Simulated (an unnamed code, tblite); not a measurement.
Removing and adding an electron: InEt2(OiPr) (C7H17InO). The state is a singlet with charge 0. Geometry: PBE0-D4/def2-SVP. The unnamed code, gas phase; energy differences of separate SCF runs; the oxidised species was run as a doublet alone; the reduced species was run as a doublet alone.

```xyz
26

In   -0.032    1.103    0.689
C     0.165    3.080   -0.166
C     0.782    3.053   -1.558
H     0.732    3.721    0.528
H    -0.860    3.489   -0.193
H     0.768    4.053   -2.026
H     1.832    2.723   -1.533
H     0.251    2.359   -2.226
C    -0.175    0.040    2.577
C     1.092   -0.733    2.934
H    -1.035   -0.644    2.476
H    -0.434    0.764    3.366
H     0.974   -1.288    3.881
H     1.357   -1.473    2.161
H     1.963   -0.070    3.060
O    -0.072   -0.161   -0.900
C    -0.365   -1.524   -0.841
C     0.289   -2.214   -2.030
C    -1.872   -1.753   -0.821
H     0.052   -1.988    0.083
H    -0.110   -1.796   -2.968
H     0.110   -3.301   -2.025
H     1.375   -2.037   -2.019
H    -2.325   -1.278    0.066
H    -2.330   -1.301   -1.716
H    -2.129   -2.824   -0.799
```

In the def2 sets In takes a core potential; there is no spin–orbit coupling. The xTB rows come from tblite. LC-ωPBE has ω = 0.4 bohr⁻¹. HOMO above LUMO, or a gap near zero within one spin, warns that the state may not be the lowest or that an electron is smeared out.

(1) Estimate orbital energies and vertical ionisation energies and electron affinities at: GFN1-xTB; GFN2-xTB; PBE-D4/def2-TZVP; PBE0-D4/def2-TZVP; LC-ωPBE/def2-TZVP.

## Answers

(1) 
| level | −HOMO (eV) | vertical IE (eV) | −LUMO (eV) | vertical EA (eV) | HOMO–LUMO gap (eV) | IE − EA (eV) | remarks |
| --- | --- | --- | --- | --- | --- | --- | --- |
| GFN1-xTB | 10.48 | 12.83 | 5.80 | 3.40 | 4.68 | 9.42 | – |
| GFN2-xTB | 9.88 | 12.22 | 6.53 | 3.88 | 3.35 | 8.34 | – |
| PBE-D4/def2-TZVP | 5.41 | 7.97 | 1.61 | -0.23 | 3.80 | 8.20 | HOMO above zero (-1 doublet), gap within one spin near zero (+1 doublet) |
| PBE0-D4/def2-TZVP | 6.74 | 8.34 | 0.91 | -0.30 | 5.83 | 8.63 | HOMO above zero (-1 doublet) |
| LC-ωPBE/def2-TZVP | 9.36 | 8.79 | -0.98 | -0.48 | 10.34 | 9.27 | HOMO above zero (-1 doublet) |

   A HOMO above zero means that the electron is unbound at that level or that self-interaction error raises the level; the energy of removing that electron tells which. Raw xTB energy differences between charge states are shifted by several eV; the methods need an empirical correction for them. Sets without diffuse functions give affinities that are too small. A negative affinity means that the extra electron isn't bound; its size then hangs on the basis.

Wall times with 26 atoms in the input: PBE-D4/def2-TZVP single point in the unnamed code (3 runs), 8.5 to 43 s each on 4 threads; LC-wPBE/def2-TZVP single point in the unnamed code (3 runs), 15 to 74 s each on 4 threads; PBE0-D4/def2-TZVP single point in the unnamed code (3 runs), 16 s to 3.7 min each on 4 threads. They ran on Arm Neoverse V1. The hosts were shared, and the unnamed code was a development build.
